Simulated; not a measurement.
All-electron atom: Pu I in [Xe] 4f14 5d10 5f6 6s1.5 6p6 7s2 6d0.5 (fractional occupations, a model configuration). Method: Dirac Kohn-Sham, PBE, spin-unpolarised, spherical densities, finite nucleus; open shells are shared between the two j in proportion to 2j + 1; Fermi nuclear charge, rms radius 5.8948 fm; computed with a radial shooting solver on a logarithmic mesh with Libxc functionals.

Normalised radial functions P(r) = r R(r) (large component), r in bohr:

r	6p1/2	5f5/2	6d5/2
0.002251	0.0258	0.0000	0.0000
0.003668	0.0420	0.0000	0.0001
0.005927	0.0684	0.0000	0.0006
0.009579	0.1084	0.0001	0.0020
0.01548	0.1563	0.0007	0.0068
0.02502	0.1767	0.0037	0.0207
0.04043	0.0918	0.0170	0.0525
0.06534	-0.1311	0.0660	0.0975
0.1064	-0.2302	0.2016	0.0933
0.172	0.1437	0.4041	-0.0437
0.278	0.2814	0.4039	-0.1500
0.4492	-0.3961	-0.1136	0.0667
0.726	-0.1677	-0.7759	0.2313
1.173	0.8373	-0.8729	-0.1162
1.896	0.7356	-0.5263	-0.5057
3.089	0.1821	-0.2003	-0.5277
4.992	0.0126	-0.0525	-0.3291
8.067	0.0001	-0.0076	-0.1191
13.04	0.0000	-0.0004	-0.0195

6p1/2: eigenvalue -31.259 eV, 4 radial nodes at r = 0.0504, 0.149, 0.347, 0.783 bohr, <r> = 1.58 bohr, 90 % of the charge inside 2.28 bohr. 5f5/2: eigenvalue -3.983 eV, 1 radial node at r = 0.416 bohr, <r> = 1.37 bohr, 90 % of the charge inside 2.24 bohr. 6d5/2: eigenvalue -1.646 eV, 3 radial nodes at r = 0.153, 0.406, 1.04 bohr, <r> = 3.52 bohr, 90 % of the charge inside 5.74 bohr.

The calculation behind this took 0.22 s on one thread (processor not recorded).
